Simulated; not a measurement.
Kinetic energies: the exact non-interacting value of the Kohn-Sham orbitals and orbital-free approximations, as 100 (|E| - |E exact|)/|E exact|, negative where the magnitude is too small. Species: Ce4+ [Xe]; Cr [Ar] 3d5 4s1. Method: non-relativistic Kohn-Sham, LDA (Slater exchange, Perdew-Wang correlation), spin-polarised, spherical densities, point nucleus; computed with a radial shooting solver on a logarithmic mesh with Libxc functionals. Every spin shell is full or empty, so the densities are truly spherical. Functionals are evaluated on that one density, not self-consistently.

functional          Ce4+       Cr
exact (hartree)  8556.52  1040.86
Thomas-Fermi       -5.13    -6.71
von Weizsacker    -60.41   -46.68
TF + vW           +34.46   +46.61
TF + vW/9          -0.73    -0.79
TF + vW/5          +2.79    +3.95
revAPBEK           +0.22    +0.34
Perdew 92          -0.72    -0.78
Pearson            -0.93    -1.37
PG1               +14.15   +20.55
DePristo-Kress     -0.17    -0.10

Of two timed runs behind this, the shorter took 0.24 s of wall time and the longer 0.29 s, on one thread (processor not recorded).
